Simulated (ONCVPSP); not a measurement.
Plane-wave convergence, ONCV potential for Pa (Z = 91)

ONCVPSP 4.0.1 input, shortened (lines: element, Z, core and valence counts, functional; n l f; lmax; l rc ep ncon nbas qcut; lloc lpopt rc5 dvloc0; l nproj debl; icmod fcfact rcfact), PBEsol, scalar-relativistic:

```
  Pa 91.00   13    5  -116133      upf
    1    0    2.00
    2    0    2.00
    2    1    6.00
    3    0    2.00
    3    1    6.00
    3    2   10.00
    4    0    2.00
    4    1    6.00
    4    2   10.00
    4    3   14.00
    5    0    2.00
    5    1    6.00
    5    2   10.00
    5    3    2.00
    6    0    2.00
    6    1    6.00
    6    2    1.00
    7    0    1.75
    3
    0    2.00    0.00    5   10    4.70
    1    3.15    0.00    4    8    5.30
    2    4.00    0.00    4    9    4.70
    3    1.95    0.00    5   10   10.30
    4    5    1.35    0.00
    0    2    0.60
    1    2    2.20
    2    2    2.90
    3    2    3.30
    0    0.00    0.00
```

Problem. For each optimised wave give the share of its norm inside rc, the residual kinetic energy above qcut (Ha) and the cutoffs (Ha) for errors of 10, 1, 0.1 and 0.01 mHa per electron.

Solution.

| wave | norm inside rc | residual KE | 10 mHa | 1 mHa | 0.1 mHa | 0.01 mHa |
| --- | --- | --- | --- | --- | --- | --- |
| 6s | 0.854 | 1.3e-03 | 8.5 | 12.2 | 65.0 | 76.7 |
| 7s | 0.051 | 4.0e-04 | 7.0 | 10.0 | 17.4 | 45.3 |
| 6p | 0.964 | 4.9e-09 | 3.4 | 4.6 | 5.7 | 8.9 |
| p projector 2 | 0.182 | 1.4e-07 | 3.7 | 6.8 | 10.1 | 11.6 |
| 6d | 0.763 | 3.0e-10 | 3.3 | 4.8 | 6.1 | 7.2 |
| d projector 2 | 0.241 | 2.0e-06 | 5.9 | 8.2 | 9.0 | 9.8 |
| 5f | 0.749 | 7.7e-08 | 30.0 | 36.5 | 41.4 | 45.5 |
| f projector 2 | 0.226 | 1.7e-06 | 33.7 | 40.6 | 45.8 | 49.9 |

The occupied waves need 36 Ha and 65 Ha for 1 and 0.1 mHa. Note: ghosts flagged at negative energy: s at -110.7 eV; GHOST(+) flagged for p at 24.2 eV, d at 96.0 eV. A true bound ghost makes a file unfit for plane-wave use.

The ONCVPSP run behind this took 7.9 s (wall time) on one thread (processor not recorded).
